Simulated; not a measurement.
Consider the ligand exchange at the Si–C bond: `OC(O)(F)[SiH3]` + `[NH2][SnH]([OH])[F]` → `[NH2][SnH]([F])[O][SiH3]` + `OC(O)F`.

Program: an electronic-structure code. Geometries: PBE0-D4/def2-TZVP. ΔE: electronic, gas phase. CCSD(T)/CBS is the MP2 limit (def2-TZVPP, def2-QZVPP) plus CCSD(T) − MP2 in def2-TZVPP, frozen cores. Elements past krypton have def2 core potentials. For Sn outer-core shells are correlated without core-valence functions, which leaves a few kJ/mol of doubt a bond. One conformer a species, not always the lowest.

`OC(O)(F)[SiH3]`:

Z-matrix (Å, degrees):
```
C
O 1 1.392
F 1 1.375 2 103.2
O 1 1.373 2 111.9 3 -117.6
Si 1 1.928 2 113.8 3 118.1
H 2 0.963 1 107.8 3 176.5
H 4 0.968 1 107.7 2 51.9
H 5 1.482 1 107.7 2 -61.2
H 5 1.482 1 110.3 2 177.4
H 5 1.487 1 107.2 2 57.1
```

`[NH2][SnH]([OH])[F]`:

Z-matrix (Å, degrees):
```
Sn
O 1 1.945
F 1 1.930 2 102.4
N 1 1.992 2 105.0 3 -117.7
H 1 1.694 2 115.6 3 115.1
H 2 0.961 1 112.0 3 -17.7
H 4 1.011 1 115.5 2 175.1
H 4 1.011 1 113.7 2 48.0
```

`[NH2][SnH]([F])[O][SiH3]`:

Cartesian coordinates in Å:
```
N -0.690 -0.375 1.989
Sn -1.373 0.258 0.223
F -1.154 2.162 0.067
O -0.169 -0.444 -1.119
Si 1.437 -0.342 -1.413
H -1.195 -0.011 2.787
H 0.294 -0.180 2.124
H -2.975 -0.114 -0.158
H 1.929 -1.665 -1.875
H 2.174 0.035 -0.170
H 1.723 0.677 -2.455
```

`OC(O)F`:

Cartesian coordinates in Å:
```
O -0.547 0.986 0.402
C 0.100 -0.230 0.305
O 0.486 -0.535 -0.971
F -0.805 -1.136 0.762
H 0.063 1.668 0.106
H 0.995 -0.295 0.933
H -0.292 -0.457 -1.537
```

| species | HF/CBS(def2) energy (Eh) |
| --- | --- |
| `OC(O)(F)[SiH3]` | -579.03222 |
| `[NH2][SnH]([OH])[F]` | -444.60868 |
| `[NH2][SnH]([F])[O][SiH3]` | -734.77472 |
| `OC(O)F` | -288.93007 |

Question: Work out ΔE.

Answer: ΔE = (-734.77472) + (-288.93007) − (-579.03222) − (-444.60868) = -0.06389 Eh = -1.74 eV. CCSD(T)/CBS gives -1.42 eV.

Largest T1 diagnostic among the species: 0.014.

From PBE to PBE0 (25 % exact exchange), in def2-TZVPP and without D4, ΔE moves by −0.13 eV. In def2-TZVPP, CCSD(T) changes the Hartree–Fock value by +0.27 eV (the triples alone add +0.04 eV) and MP2 changes it by +0.23 eV.

Wall-clock times of runs on species here (7 to 11 atoms): PBE0-D4/def2-TZVPP single point (4 runs), 2.1 to 5.5 s each on 2 to 4 threads; MP2/def2-QZVPP single point (4 runs), 3.8 to 17 s each on 2 to 4 threads, plus one NVIDIA H100 GPU for one of the runs; CCSD(T)/def2-TZVPP single point (4 runs), 6 s to 2.6 min each on 2 to 4 threads, plus one NVIDIA H100 GPU for one of the runs; PBE0-D4/def2-TZVP vibrational analysis (2 runs), 60 s to 2 min each on 2 threads. They ran on various AMD EPYC and Arm Neoverse processors. The hosts and some GPUs were shared with other jobs. The program was a development build.
